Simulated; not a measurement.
Dispersion coefficients C6 (hartree bohr^6) between ground-configuration atoms and ions, from the Casimir-Polder integral (3/pi) of alpha_A(iw) alpha_B(iw). Calculated with a radial shooting solver on a logarithmic mesh with Libxc functionals: non-relativistic Kohn-Sham, LDA (Slater exchange, Perdew-Wang correlation), spin-polarised, spherical densities, point nucleus; open shells are filled with parallel spins first (spin-orbit coupling, left out, can overturn this in heavy ions). Response by self-consistent Sternheimer equations with the Hartree and adiabatic LDA kernel. For heavy and open-shell atoms this level of theory can miss by tens of per cent.

C6      In+   In3+     Cr   Ho2+    Rn+     Ti   Au2+    Hs
In+   181.4
In3+  42.81  14.73
Cr    301.5  58.72  561.7
Ho2+  78.93  24.48  114.0  41.95
Rn+   206.3  53.59  321.3  96.82  243.8
Ti    415.0  76.97  787.3  151.6  436.5   1107
Au2+  87.25  27.05  125.6  46.39  107.1  167.1  51.30
Hs    467.9  96.72  846.6  184.5  508.0   1181  203.6  1285

Static polarisabilities (bohr^3): In+ ([Kr] 4d10 5s2) 26.33, In3+ ([Kr] 4d10) 3.369, Cr ([Ar] 3d5 4s1) 68.31, Ho2+ ([Xe] 4f11) 7.312, Rn+ ([Hg] 6p5) 23.55, Ti ([Ar] 3d2 4s2) 97.84, Au2+ ([Xe] 4f14 5d9) 7.929, Hs ([Rn] 5f14 6d6 7s2) 96.43. The combination rule 2 Ca Cb / ((alpha_b/alpha_a) Ca + (alpha_a/alpha_b) Cb) gives 24.09 for In3+-Ho2+, against 24.48 from the integral.

Cost: 8 timed runs behind this took 0.77 to 5.1 s of wall time each (median 1.9 s), on one thread (processor not recorded).
